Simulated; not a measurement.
Ho2+, configuration [Xe] 4f10.75 5d0.25 (fractional occupations, a model configuration). All-electron calculation, Dirac Kohn-Sham, PBE, spin-unpolarised, spherical densities, finite nucleus; open shells fill j = l - 1/2 first; Fermi nuclear charge, rms radius 5.2022 fm. Program: a radial shooting solver on a logarithmic mesh with Libxc functionals.

Radial electron density D(r) = 4 pi r^2 rho(r):

```
   r/bohr * D(r) (the largest magnitude, 119, reaches the edge; | marks zero)
 0.003434 |              *
 0.003966 |                *
 0.004617 |                    *
 0.005375 |                       *
 0.006257 |                           *
 0.007284 |                               *
  0.00848 |                                   *
 0.009872 |                                      *
  0.01149 |                                        *
  0.01338 |                                          *
  0.01558 |                                          *
  0.01813 |                                        *
  0.02111 |                                       *
  0.02457 |                                     *
  0.02861 |                                     *
   0.0333 |                                      *
  0.03877 |                                          *
  0.04514 |                                              *
  0.05255 |                                                   *
  0.06117 |                                                      *
  0.07121 |                                                     *
   0.0829 |                                                 *
  0.09574 |                                            *
   0.1115 |                                         *
   0.1298 |                                          *
   0.1511 |                                              *
   0.1759 |                                                *
   0.2047 |                                              *
   0.2383 |                                     *
   0.2775 |                           *
    0.323 |                      *
    0.376 |                      *
   0.4378 |                         *
   0.5096 |                         *
   0.5933 |                      *
   0.6907 |                *
   0.8041 |           *
   0.9361 |        *
     1.09 |      *
    1.269 |    *
    1.477 |   *
    1.719 |  *
    2.002 | *
    2.312 |*
    2.691 *
    3.133 *
    3.647 *
    4.246 *
    4.943 *
    5.754 *
    6.699 *
    7.798 *
```

D(r) has 4 maxima, at r = 0.0144, 0.0637, 0.177, 0.486 bohr, and minima at 0.0277, 0.116, 0.344 bohr, inside which lie 2.01, 11.12, 29.49 electrons.

Time and hardware: the calculation behind this needed 0.24 s of wall time on one thread (processor not recorded).
